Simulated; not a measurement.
Relaxation of Al2H4 (start arrangement: two monomers face to face). Method: PBE/def2-TZVP, restricted as run.

Input:
```yaml
crystal:
  periodic: [false, false, false]
  atoms:
    - { symbol: Al, position_ang: [0.0, 0.0, -1.71] }
    - { symbol: Al, position_ang: [0.0, 0.0, 1.71] }
    - { symbol: H, position_ang: [1.52, 0.0, -1.71] }
    - { symbol: H, position_ang: [-1.52, 0.0, -1.71] }
    - { symbol: H, position_ang: [0.0, 1.52, 1.71] }
    - { symbol: H, position_ang: [0.0, -1.52, 1.71] }
basis:
  gaussian: { orbitals: def2-TZVP }
hamiltonian:
  xc: pbe
magnetization:
  spin_polarized: false
relax:
  f_tol: 0.004
  max_steps: 150
  escape_saddle: false
```

Output:

```
[...]
integrals: 0.03 GiB planned
694 factors; their error is unknown
mean field: 0.21 GiB planned
mean field evaluation 1: about -13243.9797 eV, gradient 2.3e1 eV
mean field evaluation 2: about -13243.6690 eV, gradient 2.4e1 eV
mean field evaluation 4: about -13246.9349 eV, gradient 1.5e0 eV
mean field evaluation 8: about -13246.9457 eV, gradient 7.9e-2 eV
mean field evaluation 16: about -13241.6372 eV, gradient 1.3e1 eV
mean field evaluation 32: about -13243.0362 eV, gradient 4.9e-2 eV
mean field -13246.93819334 eV, -486.8159995079 hartree, gradient 1.4e-5 eV, S^2 0.000000; 4 other end points of the search recorded, 0 dependent functions left out
the calculation of the forces begins
reference -13246.93823865 eV, -486.8160011732 hartree; 15, 15 occupied and 83, 83 virtual orbitals, 694 factors
relax step   1: F+E_penalty+E_count = -13246.93819334 eV  Δ(F+E_penalty+E_count) = +0.000e0 eV  max|allowed force component| = 2.255e0 eV/Å  Δτ_max = 0.0000 Å  (158 SCF iters, accepted)
these checks for a lower state are left out or cut short: starts, cluster_reference, orbital_swaps, neighbouring_geometries, increment
integrals: 0.03 GiB planned
694 factors; their error is unknown
mean field: 0.21 GiB planned
mean field evaluation 64: about -13248.2743 eV, gradient 3.3e-2 eV
mean field -13248.26603836 eV, -486.8647969123 hartree, gradient 5.4e-6 eV, S^2 0.000000; 0 other end points of the search recorded, 0 dependent functions left out
the calculation of the forces begins
reference -13248.26608512 eV, -486.8647986309 hartree; 15, 15 occupied and 83, 83 virtual orbitals, 694 factors
relax step   2: F+E_penalty+E_count = -13248.26603836 eV  Δ(F+E_penalty+E_count) = -1.328e0 eV  max|allowed force component| = 3.159e0 eV/Å  Δτ_max = 0.1947 Å  (31 SCF iters, accepted)
these checks for a lower state are left out or cut short: starts, cluster_reference, orbital_swaps, neighbouring_geometries, increment
integrals: 0.03 GiB planned
694 factors; their error is unknown
mean field: 0.21 GiB planned
mean field -13249.49905424 eV, -486.9101094102 hartree, gradient 8.6e-5 eV, S^2 0.000000; 0 other end points of the search recorded, 0 dependent functions left out
the calculation of the forces begins
reference -13249.49910159 eV, -486.9101111502 hartree; 15, 15 occupied and 83, 83 virtual orbitals, 694 factors
relax step   3: F+E_penalty+E_count = -13249.49905424 eV  Δ(F+E_penalty+E_count) = -1.233e0 eV  max|allowed force component| = 1.549e0 eV/Å  Δτ_max = 0.1949 Å  (25 SCF iters, accepted)
these checks for a lower state are left out or cut short: starts, cluster_reference, orbital_swaps, neighbouring_geometries, increment
integrals: 0.03 GiB planned
694 factors; their error is unknown
mean field: 0.21 GiB planned
mean field -13249.99177712 eV, -486.9282166423 hartree, gradient 3.1e-6 eV, S^2 0.000000; 0 other end points of the search recorded, 0 dependent functions left out
the calculation of the forces begins
reference -13249.99182579 eV, -486.9282184306 hartree; 15, 15 occupied and 83, 83 virtual orbitals, 694 factors
relax step   4: F+E_penalty+E_count = -13249.99177712 eV  Δ(F+E_penalty+E_count) = -4.927e-1 eV  max|allowed force component| = 1.075e0 eV/Å  Δτ_max = 0.1949 Å  (26 SCF iters, accepted)
these checks for a lower state are left out or cut short: starts, cluster_reference, orbital_swaps, neighbouring_geometries, increment
integrals: 0.03 GiB planned
694 factors; their error is unknown
mean field: 0.21 GiB planned
mean field -13250.17058665 eV, -486.9347877713 hartree, gradient 6.2e-6 eV, S^2 0.000000; 0 other end points of the search recorded, 0 dependent functions left out
the calculation of the forces begins
reference -13250.17063534 eV, -486.9347895604 hartree; 15, 15 occupied and 83, 83 virtual orbitals, 694 factors
relax step   5: F+E_penalty+E_count = -13250.17058665 eV  Δ(F+E_penalty+E_count) = -1.788e-1 eV  max|allowed force component| = 4.198e-1 eV/Å  Δτ_max = 0.1949 Å  (25 SCF iters, accepted)
these checks for a lower state are left out or cut short: starts, cluster_reference, orbital_swaps, neighbouring_geometries, increment
integrals: 0.03 GiB planned
694 factors; their error is unknown
mean field: 0.21 GiB planned
mean field evaluation 96: about -13250.1788 eV, gradient 2.2e-2 eV
mean field -13250.17877573 eV, -486.9350887144 hartree, gradient 1.4e-5 eV, S^2 0.000000; 0 other end points of the search recorded, 0 dependent functions left out
the calculation of the forces begins
reference -13250.17882453 eV, -486.9350905078 hartree; 15, 15 occupied and 83, 83 virtual orbitals, 694 factors
relax step   6: F+E_penalty+E_count = -13250.17877573 eV  Δ(F+E_penalty+E_count) = -8.189e-3 eV  max|allowed force component| = 2.353e-2 eV/Å  Δτ_max = 0.0212 Å  (23 SCF iters, accepted)
these checks for a lower state are left out or cut short: starts, cluster_reference, orbital_swaps, neighbouring_geometries, increment
integrals: 0.03 GiB planned
694 factors; their error is unknown
mean field: 0.21 GiB planned
mean field -13250.17901180 eV, -486.9350973897 hartree, gradient 8.8e-5 eV, S^2 0.000000; 0 other end points of the search recorded, 0 dependent functions left out
the calculation of the forces begins
reference -13250.17906060 eV, -486.9350991830 hartree; 15, 15 occupied and 83, 83 virtual orbitals, 694 factors
relax step   7: F+E_penalty+E_count = -13250.17901180 eV  Δ(F+E_penalty+E_count) = -2.361e-4 eV  max|allowed force component| = 2.998e-3 eV/Å  Δτ_max = 0.0050 Å  (18 SCF iters, accepted)
integrals: 0.03 GiB planned
694 factors; their error is unknown
mean field: 0.21 GiB planned
mean field -13250.17901180 eV, -486.9350973897 hartree, gradient 8.8e-5 eV, S^2 0.000000; 1 other end points of the search recorded, 0 dependent functions left out
the calculation of the forces begins
reference -13250.17906060 eV, -486.9350991830 hartree; 15, 15 occupied and 83, 83 virtual orbitals, 694 factors
Total energy: -13250.17906060 eV, -486.9350991830 hartree
Atom 0 at    -0.000000    -0.000000    -1.297590 Å, force    -0.000000     0.000000    -0.001633 eV/Å
Atom 1 at     0.000000    -0.000000     1.297590 Å, force    -0.000000     0.000000     0.001633 eV/Å
Atom 2 at     1.362146     0.000000    -2.149649 Å, force    -0.002998    -0.000000     0.002157 eV/Å
Atom 3 at    -1.362146     0.000000    -2.149649 Å, force     0.002998    -0.000000     0.002157 eV/Å
Atom 4 at     0.000000     1.362146     2.149649 Å, force     0.000000    -0.002998    -0.002157 eV/Å
Atom 5 at     0.000000    -1.362146     2.149649 Å, force    -0.000000     0.002998    -0.002157 eV/Å
Dipole moment:    -0.000000    -0.000000     0.000000 e Å
```

Vibrations at the relaxed geometry, end of the output:

```
mean field -13250.17900843 eV, -486.9350972658 hartree, gradient 1.9e-6 eV, S^2 0.000000; 0 other end points of the search recorded, 0 dependent functions left out
the calculation of the forces begins
reference -13250.17905723 eV, -486.9350990592 hartree; 15, 15 occupied and 83, 83 virtual orbitals, 694 factors
Total energy: -13250.17906060 eV, -486.9350991831 hartree
Atom 0 at     0.000000     0.000000    -1.297591 Å, force    -0.000000     0.000000    -0.001629 eV/Å
Atom 1 at     0.000000     0.000000     1.297591 Å, force    -0.000000     0.000000     0.001629 eV/Å
Atom 2 at     1.362146     0.000000    -2.149650 Å, force    -0.002999    -0.000000     0.002157 eV/Å
Atom 3 at    -1.362146     0.000000    -2.149650 Å, force     0.002999    -0.000000     0.002157 eV/Å
Atom 4 at     0.000000     1.362146     2.149650 Å, force     0.000000    -0.002999    -0.002157 eV/Å
Atom 5 at     0.000000    -1.362146     2.149650 Å, force    -0.000000     0.002999    -0.002157 eV/Å
Dipole moment:    -0.000000    -0.000000     0.000000 e Å
Vibrations: 154.44 280.46 280.46 332.08 525.04 525.04 719.90 778.49 1812.58 1831.24 1833.79 1833.79 cm⁻¹, zero-point energy 0.676166 eV
```

Outcome: the atoms rearrange to a network that is three-dimensional, 5 bonds (2 Al with 3 neighbours), SMILES [AlH2][AlH2]; minimum. Bonds are judged by distance (1.2 times the sum of covalent radii, 1.32 for bridging hydrogen, 1.5 where pieces are held stiffly; atoms across a flat four-ring of two O, N, S or halogen bridges, and doubly bridged s-block atoms, are not joined).
